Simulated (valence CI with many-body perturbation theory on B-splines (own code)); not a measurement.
# Sensitivity of CI+MBPT for Bk LXXXV

Calculated by relativistic CI+MBPT: three valence electrons over a frozen Dirac-Fock core [Ne], radial functions for each j: 6 s, 6 p, 5 d, 3 f, 1 g, with the one-electron correlation potential Σ1, the two-electron term Σ2, the three-electron term Σ3, Breit, model QED; selected CI, second order for the rest, scaled by the run's own slope (own B-spline code, finite nucleus).

The last digits are not significant, and no measured levels were compared; by estimate large intervals hold to a few tenths of a per cent, small ones and those within an open d or f shell to about a per cent.

The reference run has the lowest level (3s^2 3p1/2) J=1/2 and an ionisation energy of 13299.2 eV. Its largest variational space holds 2877 state functions.

Levels are named by their leading jj configuration (3d3/2^4 stands for four electrons in 3d with j = 3/2), which in mixed levels can hold well under half, so a name can repeat and another be missing. Letters in brackets count levels of one name in rising energy.

Changed runs:
A. size limit of the variational space 10000 → 3000; Breit term on → off; QED terms on → off; second order for the rest on → off
B. box radius (bohr) 0.99162 → 1.43
C. correlating orbitals by l 3 3 3 2 1 → 2 6 2 0 1
D. scale of Σ2 1 → 3 (bad on purpose)

Excitation energies of the reference run in cm⁻¹, and shifts in cm⁻¹:

| Level | Reference | A | B | C | D |
| --- | --- | --- | --- | --- | --- |
| (3s 3p1/2^2) J=1/2 | 2151160 | -313 | -0.6 | -11 | -2153 |
| (3s^2 3p3/2) J=3/2 | 11162700 | +121080 | -0.8 | -194 | +3155 |
| (3s 3p1/2 3p3/2) J=3/2 [a] | 12939900 | +124049 | -1.4 | -915 | +6770 |
| (3s 3p1/2 3p3/2) J=5/2 | 13156900 | +139915 | -1.4 | -376 | +3370 |
| (3s 3p1/2 3p3/2) J=3/2 [b] | 13335000 | +137955 | -1.4 | -94 | +1070 |
| (3s 3p1/2 3p3/2) J=1/2 | 13503700 | +123317 | -1.4 | +78 | -5512 |
| (3s^2 3d3/2) J=3/2 | 13897000 | +149364 | -1.4 | +1897 | -10787 |
| (3s 3p1/2 3d3/2) J=3/2 [a] | 15311400 | +154151 | -1.9 | -171 | +3495 |
| (3p1/2^2 3p3/2) J=3/2 | 15535800 | +140715 | -1.9 | +40 | -3568 |
| (3s 3p1/2 3d3/2) J=5/2 | 15548900 | +173348 | -1.9 | +799 | -454 |
| (3s 3p1/2 3d3/2) J=1/2 | 15876900 | +153504 | -2.0 | +2118 | -8525 |
| (3s 3p1/2 3d3/2) J=3/2 [b] | 16027000 | +152603 | -2.0 | +1631 | -11694 |
| Ionisation energy (eV) | 13299.2 | +30.7 | -0.0002 | -0.097 | +0.2 |

Cost: 5 timed runs behind this took 6 to 7.9 s of wall time each (median 7.3 s), on one thread of Arm Neoverse V2. The hosts were shared with other jobs.
